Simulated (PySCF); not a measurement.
From one molecule to another.

First species: C₅H₄F₄.
Numbering: `[CH2:1]=[C:2](/[CH:3]=[CH:4]/[F:5])[C:6]([F:7])([F:8])[F:9]` (hydrogens: H10, H11 on C1; H12 on C3; H13 on C4)

Structure used (GFN2-xTB), in Å, numbered top down from 1:
```
atom  x, y, z in Å
C1    -0.8234   -1.7147   -0.0467
C2    -0.2896   -0.4945    0.0051
C3     1.0626   -0.1987   -0.4265
C4     1.6411    0.9979   -0.3970
F5     2.8966    1.1485   -0.8231
C6    -1.1087    0.6588    0.5329
F7    -1.2639    1.6354   -0.3800
F8    -0.5410    1.2385    1.6063
F9    -2.3403    0.2989    0.9100
H10   -0.2550   -2.5473   -0.4211
H11   -1.8290   -1.9136    0.2794
H12    1.6281   -1.0395   -0.8019
H13    1.2183    1.9308   -0.0553
```

Second species: C7H7FOS.
Geometry (GFN2-xTB, Å), atoms numbered from 1 in this order:
```xyz
17
C7H7FOS angstrom
C     -2.2521    0.1569   -0.7621
C     -1.5061   -0.1226    0.5368
F     -1.9422   -1.3268    1.0593
C     -0.0200   -0.1782    0.3232
C      0.6236   -1.3593    0.2028
O      1.9450   -1.4827    0.0041
C      2.6701   -0.3560   -0.0720
C      2.1399    0.8765    0.0329
C      0.7305    1.0522    0.2323
S      0.0391    2.5465    0.3513
H     -3.3221    0.1649   -0.5730
H     -1.9510    1.1260   -1.1483
H     -2.0269   -0.6137   -1.4959
H     -1.7397    0.6448    1.2859
H      0.1218   -2.3138    0.2686
H      3.7202   -0.5555   -0.2257
H      2.7629    1.7529   -0.0302
```

Levels: PBE0/pcSseg-1 for dipole moment, HOMO energy, LUMO energy and HOMO–LUMO gap; GFN2-xTB for rotational constant A and rotational constant C. Geometries: GFN2-xTB. Each species is one conformer at its optimised geometry, gas phase, non-relativistic unless stated. Electronic properties by PySCF.

The conformers computed, where there is a choice (atom-mapped SMILES and torsion angles):
- `[CH2:1]=[C:2](/[CH:3]=[CH:4]/[F:5])[C:6]([F:7])([F:8])[F:9]`: C1–C2–C3–C4 180°, C1–C2–C6–F7 -120°
- `[CH3:1][C@@H:2]([F:3])[c:4]1[cH:5][o:6][cH:7][cH:8][c:9]1=[S:10]`: C1–C2–C4–C5 -99°

```csv
property,column X,column Y
dipole moment,3.49 D,1.81 D
HOMO energy,-6.24 eV,-7.34 eV
LUMO energy,-2.23 eV,-1.47 eV
HOMO–LUMO gap,4.01 eV,5.87 eV
rotational constant A,1.405 GHz,2.714 GHz
rotational constant C,0.682 GHz,0.903 GHz
```

Question: Which column belongs to which species?

Answer: Column X is the second species and column Y the first. The first has 13 atoms and 70 electrons, the second 17 and 82.

Question: How does each property change from the first species to the second?

Answer: dipole moment +1.68 D; HOMO energy +1.10 eV; LUMO energy -0.76 eV; HOMO–LUMO gap -1.86 eV; rotational constant A -1.309 GHz; rotational constant C -0.221 GHz.

On the first: The dipole equals about 6.0 × 10⁻³⁰ C·m (1 D = 3.33564 × 10⁻³⁰ C·m). A dipole of 1.81 D is allowed in Cs, and pure rotational transitions are dipole-allowed.

On the second: In atomic units the dipole is 1.37 e·bohr (1 au = 2.5417 D).

Run times: of two timed runs behind this (PBE0/pcSseg-1 NMR shielding; inputs of 13 to 17 atoms), the shorter took 33 s of wall time and the longer 37 s, on one thread of Arm Neoverse V1 (where recorded). Some hosts were shared with other jobs, which can slow a run.
